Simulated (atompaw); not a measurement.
antimony: variants of one PAW (atompaw) potential

Base potential:

```
Element                 : antimony (Sb)
Generator               : atompaw 4.2.0.5
Type                    : PAW
Functional              : PBE
Relativity              : scalar-relativistic
Frozen core             : [Kr] 4d10
Valence charge          : 5
Reference configuration : 5s2 5p2.75 (charge +0.25)
Partial waves           : 5s (bound): rc 1.90 bohr; 5s channel at 3.4 Ry: rc 1.90 bohr; 5p (bound): rc 2.85 bohr; 5p channel at 0.95 Ry: rc 2.85 bohr; 5d channel at 0.4 Ry: rc 2.85 bohr
Local potential         : troulliermartins scheme with l = 3 at -0.5 Ry, radius 2.30 bohr
Core correction         : smooth core density matched at 2.15 bohr
Augmentation charge     : besselshape compensation charge, radius 2.65 bohr; PAW radius 2.85 bohr; waves and projectors: custom rrkj vanderbiltortho
```

Cutoffs, loose and tight: the cutoffs (Ry, on a coarse ladder) from which the occupation-weighted sum of valence levels, in a spherical-Bessel basis at the reference potential, stays within 10 and 1 mRy of its value at 400 Ry. They see the waves, projectors and local potential, not the compensation charge or the core. A dash means not determined.

A true bound ghost makes a file unfit for plane-wave use even where its test errors are small: the radial tests pick states by their node count and pass the ghost by.

```tsv
change	outcome	cutoff, loose	cutoff, tight	bound ghosts
base	generated	10 Ry	15 Ry	none
all radii scaled by about 0.74 (s 1.40, p 2.10, d 2.10 bohr); local potential troulliermartins scheme with l = 3 at -0.5 Ry, radius 1.70 bohr; augmentation besselshape compensation charge, radius 1.94 bohr; PAW radius 2.10 bohr; waves and projectors: custom rrkj vanderbiltortho; core correction smooth core density matched at 1.58 bohr	generated	50 Ry	60 Ry	s, p, d
all radii scaled by about 0.80 (s 1.52, p 2.28, d 2.28 bohr); local potential troulliermartins scheme with l = 3 at -0.5 Ry, radius 1.84 bohr; augmentation besselshape compensation charge, radius 2.12 bohr; PAW radius 2.28 bohr; waves and projectors: custom rrkj vanderbiltortho; core correction smooth core density matched at 1.72 bohr	generated	45 Ry	70 Ry	s, p
all radii scaled by about 0.87 (s 1.64, p 2.48, d 2.48 bohr); local potential troulliermartins scheme with l = 3 at -0.5 Ry, radius 2.00 bohr; augmentation besselshape compensation charge, radius 2.30 bohr; PAW radius 2.48 bohr; waves and projectors: custom rrkj vanderbiltortho; core correction smooth core density matched at 1.86 bohr	generated	15 Ry	30 Ry	s
all radii scaled by about 0.91 (s 1.74, p 2.60, d 2.60 bohr); local potential troulliermartins scheme with l = 3 at -0.5 Ry, radius 2.10 bohr; augmentation besselshape compensation charge, radius 2.42 bohr; PAW radius 2.60 bohr; waves and projectors: custom rrkj vanderbiltortho; core correction smooth core density matched at 1.96 bohr	generated	12 Ry	25 Ry	s
all radii scaled by about 1.06 (s 2.00, p 3.02, d 3.02 bohr); local potential troulliermartins scheme with l = 3 at -0.5 Ry, radius 2.44 bohr; augmentation besselshape compensation charge, radius 2.80 bohr; PAW radius 3.02 bohr; waves and projectors: custom rrkj vanderbiltortho; core correction smooth core density matched at 2.28 bohr	failed: atompaw: The overlap operator has at least one negative eigenvalue!	–	–	–
all radii scaled by about 1.10 (s 2.10, p 3.14, d 3.14 bohr); local potential troulliermartins scheme with l = 3 at -0.5 Ry, radius 2.54 bohr; augmentation besselshape compensation charge, radius 2.92 bohr; PAW radius 3.14 bohr; waves and projectors: custom rrkj vanderbiltortho; core correction smooth core density matched at 2.38 bohr	generated	6 Ry	10 Ry	none
all radii scaled by about 1.18 (s 2.24, p 3.36, d 3.36 bohr); local potential troulliermartins scheme with l = 3 at -0.5 Ry, radius 2.72 bohr; augmentation besselshape compensation charge, radius 3.12 bohr; PAW radius 3.36 bohr; waves and projectors: custom rrkj vanderbiltortho; core correction smooth core density matched at 2.54 bohr	generated	6 Ry	8 Ry	none
all radii scaled by about 1.24 (s 2.36, p 3.52, d 3.52 bohr); local potential troulliermartins scheme with l = 3 at -0.5 Ry, radius 2.84 bohr; augmentation besselshape compensation charge, radius 3.28 bohr; PAW radius 3.52 bohr; waves and projectors: custom rrkj vanderbiltortho; core correction smooth core density matched at 2.66 bohr	generated	6 Ry	8 Ry	none
all radii scaled by about 1.30 (s 2.48, p 3.70, d 3.70 bohr); local potential troulliermartins scheme with l = 3 at -0.5 Ry, radius 3.00 bohr; augmentation besselshape compensation charge, radius 3.44 bohr; PAW radius 3.70 bohr; waves and projectors: custom rrkj vanderbiltortho; core correction smooth core density matched at 2.80 bohr	generated	6 Ry	8 Ry	none
```

Reading the sweep of the scale of all radii (base = 1) (base included, trends over the rows without a ghost): The loose cutoff falls from 10 Ry at 1 to 6 Ry at 1.3. A larger radius leaves more room for a smooth pseudo-wave, so fewer plane waves are needed; a smaller one forces it to follow the all-electron wave where it bends sharply. Bound ghosts are found at 0.74, 0.8, 0.87, 0.91. The generation fails at 1.06.

Time and hardware: 10 timed runs behind this (1 unconverged or failed) lasted 3.8 to 5.6 s of wall time each (median 4 s), on one thread (processor not recorded).
